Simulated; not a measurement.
Consider the substitution at a C–Si bond: `FC[Si]1(F)CC1` + `[SH][SnH2][Cl]` → `FC[S][SnH2][Cl]` + `F[SiH]1CC1`.

Program: an electronic-structure code. Geometries: PBE0-D4/def2-TZVP. ΔE: electronic, gas phase. CCSD(T)/CBS is the MP2 limit (def2-TZVPP, def2-QZVPP) plus CCSD(T) − MP2 in def2-TZVPP, frozen cores. Functionals use def2-TZVPP. B3LYP here is the variant with VWN-RPA as its local correlation; programs differ in this. def2 core potentials past Kr. For Sn outer-core shells are correlated without core-valence functions, which leaves a few kJ/mol of doubt a bond. Each species was taken in one conformer, which may not be the lowest.

```json
{"level": "PBE-D4", "ΔE (kJ/mol)": "21.6", "difference from CCSD(T)/CBS": "-1.7"}
{"level": "r2SCAN-D4", "ΔE (kJ/mol)": "24.4", "difference from CCSD(T)/CBS": "1.1"}
{"level": "PBE0-D4", "ΔE (kJ/mol)": "24.5", "difference from CCSD(T)/CBS": "1.2"}
{"level": "ωB97X-V", "ΔE (kJ/mol)": "25.2", "difference from CCSD(T)/CBS": "1.9"}
{"level": "ωB97M-V", "ΔE (kJ/mol)": "26.7", "difference from CCSD(T)/CBS": "3.4"}
{"level": "B2PLYP", "ΔE (kJ/mol)": "25.8", "difference from CCSD(T)/CBS": "2.5"}
{"level": "PBE", "ΔE (kJ/mol)": "23.2", "difference from CCSD(T)/CBS": "-0.1"}
{"level": "r2SCAN", "ΔE (kJ/mol)": "24.6", "difference from CCSD(T)/CBS": "1.3"}
{"level": "PBE0", "ΔE (kJ/mol)": "25.8", "difference from CCSD(T)/CBS": "2.5"}
{"level": "B3LYP", "ΔE (kJ/mol)": "27.5", "difference from CCSD(T)/CBS": "4.2"}
{"level": "CCSD/def2-TZVPP", "ΔE (kJ/mol)": "28.6", "difference from CCSD(T)/CBS": "5.3"}
{"level": "CCSD(T)/def2-TZVPP", "ΔE (kJ/mol)": "26.3", "difference from CCSD(T)/CBS": "3.0"}
{"level": "MP2/def2-QZVPP", "ΔE (kJ/mol)": "21.4", "difference from CCSD(T)/CBS": "-1.9"}
{"level": "SCS-MP2/def2-QZVPP", "ΔE (kJ/mol)": "22.6", "difference from CCSD(T)/CBS": "-0.7"}
{"level": "MP2/CBS(def2)", "ΔE (kJ/mol)": "20.2", "difference from CCSD(T)/CBS": "-3.1"}
{"level": "CCSD/CBS(def2)", "ΔE (kJ/mol)": "25.6", "difference from CCSD(T)/CBS": "2.3"}
{"level": "CCSD(T)/CBS", "ΔE (kJ/mol)": "23.3", "difference from CCSD(T)/CBS": "0"}
```

Largest T1 diagnostic among the species: 0.012.

In def2-TZVPP, CCSD(T) changes the Hartree–Fock value by −4.8 kJ/mol (the triples alone add −2.3 kJ/mol) and MP2 changes it by −7.9 kJ/mol.

CCSD(T)/CBS has its own doubt, a few kJ/mol and more with outer-core shells, so smaller differences from it don't rank the levels.

Wall-clock times of runs on species here (6 to 12 atoms): PBE-D4/def2-TZVPP single point (4 runs), 2.1 to 4.9 s each; r2SCAN-D4/def2-TZVPP single point (4 runs), 3.5 to 11 s each; wB97X-V/def2-TZVPP single point (4 runs), 6.5 to 16 s each; wB97M-V/def2-TZVPP single point (4 runs), 9.5 to 23 s each; PBE0-D4/def2-TZVP relaxation (4 runs), 20 to 91 s each; CCSD(T)/def2-TZVPP single point (4 runs), 35 s to 8 min each. They ran on 2 to 4 threads of various AMD EPYC, Arm Neoverse and Intel Xeon processors (where recorded). Some hosts were shared, so the times are rough. The program was a development build.
